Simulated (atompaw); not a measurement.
# Pseudopotential generation for beryllium (Be): PAW (atompaw), LDA (PW92), scalar-relativistic.

Input for atompaw 4.2.0.5:

```
Be 4
LDA-PW scalarrelativistic loggrid 1500 logderivrange -2 5 176
2 2 0 0 0 0
2 1 0
0 0 0
c
v
v
1
3.00 2.85 2.40 2.70
y
2.2
n
y
2.45
n
custom rrkj vanderbiltortho besselshape
2 0.5 ultrasoft
0.55
0.55
3.00
3.00
PWSCFOUT
UPFDX 0.0125d0 UPFXMIN -7.d0 UPFZMESH 4.d0
END
```

Command:

```bash
atompaw < Be.input > Be.log
```

The program printed (summary file):

```
Completed calculations for Be (AE)

 Exchange-correlation type: LDA, Perdew-Wang correlation

 Radial integration grid is logarithmic
 r0 =   1.7861479E-03 h =   7.1445917E-03   n =      1500 rmax =   8.0000000E+01

 Scalar relativistic calculation

 AEatom converged in  20 iterations
   nz     =   4.00
   delta  =       7.770526281868E-17

 All Electron Orbital energies:
  n  l      occupancy      energy
  1  0      2.0000000E+00 -7.7134381E+00
  2  0      2.0000000E+00 -4.1160694E-01
  2  1      0.0000000E+00 -1.5434880E-01

 Total energy
   Total                    :      -28.89860262907553

 ---
 Completed calculations for Be (SC)

 Exchange-correlation type: LDA, Perdew-Wang correlation

 Radial integration grid is logarithmic
 r0 =   1.7861479E-03 h =   7.1445917E-03   n =      1500 rmax =   8.0000000E+01

 Scalar relativistic calculation

 SCatom converged in   1 iterations
   nz     =   4.00
   delta  =       1.746038343908E-18

 Valence Electron Orbital energies:
  n  l      occupancy      energy
   2  0      2.0000000E+00 -4.1160694E-01
   2  1      0.0000000E+00 -1.5434880E-01

 Total energy
   Total                    :      -28.89860262905014
   Valence                  :       -6.13858559484321

 PAW parameters:
       lmax =            1
         rc =    3.0104459872666647
        irc =         1041
   rc_shape =    2.8635029024987455
    rc_vloc =    2.4120060448830491
    rc_core =    2.7043247246753355
   Vloc: Non norm-conserving form with l= 2;e=   5.0000E-01
   Projector type: RRKJ pseudization + Vanderbilt ortho.
   Bessel compensation charge shape zeroed at   2.8635E+00

 Number of basis functions     4
 No.   n  nodes  l      Energy         Cp coeff         Occ
  1    2    1    0   -0.4116069E+00  0.6624428E+03  0.2000000E+01
  2  999    2    0    0.2200000E+01  0.1363217E+03  0.0000000E+00
  3    2    0    1   -0.1543488E+00  0.2931117E+02  0.0000000E+00
  4  999    1    1    0.2450000E+01 -0.3795987E+01  0.0000000E+00

 Eigenvalues of overlap operator (in the basis of projectors):
    1        1.85417015E+00
    2        1.17345917E+01
    3        1.96082667E+02
    4        9.09484285E+04

 Orbital leakage outside PAW augmentation regions
   orb  is_core?  %out_of_sphere
   1 0    T           0.00
   2 0    F          31.20
   2 1    F          46.75

 Summary of PAW energies
   Total valence energy     :     -6.13858640792145
   Smooth energy            :      1.55972765603780
   One center               :     -7.69831406395924
   Smooth kinetic           :      1.81108728752354
   Vloc energy              :     -0.12691758527886
   Smooth exch-corr         :     -0.74125188564281
   One-center xc            :     -4.28807277746877
```

Note: ghost state, extra bound levels that the all-electron valence spectrum of the same l lacks: s at -16.5 eV. A true bound ghost makes a file unfit for plane-wave use. The 2s radius (0.55 bohr) lies inside the outermost node of the all-electron wave (0.60 bohr), which a nodeless pseudo-wave cannot match soundly.

The run took about 0.62 s on one core of a shared server CPU.
